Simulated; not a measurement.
BeMe(CN) (C2H3BeN), relaxed as a singlet with RKS r2SCAN-D4/def2-TZVP, starting from the GFN2-xTB geometry. Force threshold 0.02 eV/Å.

Start:

```xyz
7

Be    0.505    0.048    0.134
C    -1.143   -0.077   -0.318
H    -1.586    0.851   -0.682
H    -1.803   -0.392    0.492
H    -1.332   -0.799   -1.116
C     2.127    0.145    0.590
N     3.232    0.224    0.899
```

**Question.** Estimate the energy that the relaxation releases and the steps that it takes.

**Answer.** 1.0 kcal/mol, in 3 steps; 2.9 s on 4 threads of Arm Neoverse V1 on a shared host. No frequencies were taken in this run, so the end may be a saddle point.

**Question.** Does the start keep its bonding?

**Answer.** By distances, no bond broke or formed. The bond that changes most is Be1–C2, from 1.71 to 1.66 Å (atoms count from 1).

**Question.** Predict the relaxed structure.

**Answer.** 
```xyz
7

Be    0.467    0.036    0.127
C    -1.133   -0.079   -0.315
H    -1.534    0.875   -0.674
H    -1.768   -0.393    0.521
H    -1.286   -0.807   -1.118
C     2.071    0.143    0.575
N     3.184    0.225    0.883
```
Bond lengths: 2 × Be–C 1.66 to 1.67 Å; 1 × C–N 1.16 Å; 3 × C–H 1.10 Å.
